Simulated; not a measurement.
Task: The table gives one normalised radial function P(r) = r R(r) (large component) of Ac in [Rn] 6d1 7s2 (r in bohr). All-electron calculation, Dirac Kohn-Sham, PBE, spin-unpolarised, spherical densities, point nucleus; open shells fill j = l - 1/2 first. Program: a radial shooting solver on a logarithmic mesh with Libxc functionals.

r,P
0.0005641,0.0390
0.0007769,0.0486
0.00107,0.0600
0.001473,0.0731
0.002045,0.0879
0.002817,0.1022
0.003879,0.1143
0.005342,0.1200
0.007356,0.1135
0.01013,0.0875
0.01406,0.0337
0.01937,-0.0445
0.02667,-0.1304
0.03673,-0.1807
0.05058,-0.1361
0.06965,0.0274
0.09669,0.2207
0.1332,0.2169
0.1834,-0.0773
0.2525,-0.3522
0.3478,-0.1428
0.4789,0.3897
0.6595,0.4558
0.9156,-0.2301
1.261,-0.8750
1.736,-0.8679
2.391,-0.4500
3.293,-0.1274
4.535,-0.0184
6.295,-0.0010
8.669,0.0000
11.94,0.0000

Which n and l does it have? It may be an empty orbital.

Result: n = 6, l = 0: the number of nodes gives n - l - 1 = 5, the rise at small r points to l (this Dirac orbital starts as r^gamma with gamma = sqrt((l + 1)^2 - (Z/c)^2) = 0.76; the j = 1/2 orbital of l + 1 starts with the same power, but with a smaller coefficient, and then steepens), and the extent must fit the shell. The curve is that of 6s1/2. 6s1/2: eigenvalue -40.207 eV, 5 radial nodes at r = 0.0163, 0.0667, 0.171, 0.380, 0.837 bohr, <r> = 1.60 bohr, 90 % of the charge inside 2.28 bohr.

Cost: the calculation behind this took 0.2 s of wall time on one thread (processor not recorded).
